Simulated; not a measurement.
The cluster B₂O₅H₄. Total charge 0; triplet. Geometry PBE-D4/def2-SVP, that of the neutral singlet; atoms count from 1.

```xyz
11

B    -1.6610   -0.4133    0.8434
B     1.6012    0.3033   -0.4491
O     0.6530   -0.1065    0.5102
O     2.8981    0.3199   -0.0208
O     1.2774    0.6626   -1.7187
O    -0.6839   -0.0816   -0.0821
O    -2.9451   -0.4288    0.3984
H     0.3115    0.5862   -1.8340
H    -1.4029   -0.6785    1.9931
H    -3.0279   -0.2010   -0.5474
H     2.9797    0.0377    0.9072
```

The structure holds one bond between oxygen atoms, so isomers without such links may lie far lower. At PBE0-D4/def2-TZVP a singlet of charge 0 lies 4.37 eV below the triplet at the same geometry. The structure comes from a short search, and lower isomers may exist.

Estimate the Mulliken populations from the PBE0/def2-TZVP orbitals of the program.


```tsv
atom	charge (e)	spin (α − β)
B1	0.24	0.01
B2	0.36	0.01
O3	-0.14	0.99
O4	-0.40	0.06
O5	-0.40	0.01
O6	-0.26	0.85
O7	-0.39	0.06
H8	0.34	0.00
H9	0.01	0.00
H10	0.32	0.00
H11	0.33	0.00
```
Mulliken values and Mayer orders depend strongly on the basis.

Where does the spin sit?

Summed by element: B 0.02, O 1.97, H 0.01, of 2 unpaired in all. Largest on single atoms: O3 0.99, O6 0.85, O7 0.06.

And the Mayer bond orders between bonded heavy atoms (over 0.3)?

B1–O6 1.15 (1.39 Å); B1–O7 1.39 (1.36 Å); B2–O3 1.08 (1.41 Å); B2–O4 1.34 (1.37 Å); B2–O5 1.35 (1.36 Å); O3–O6 0.60 (1.46 Å).
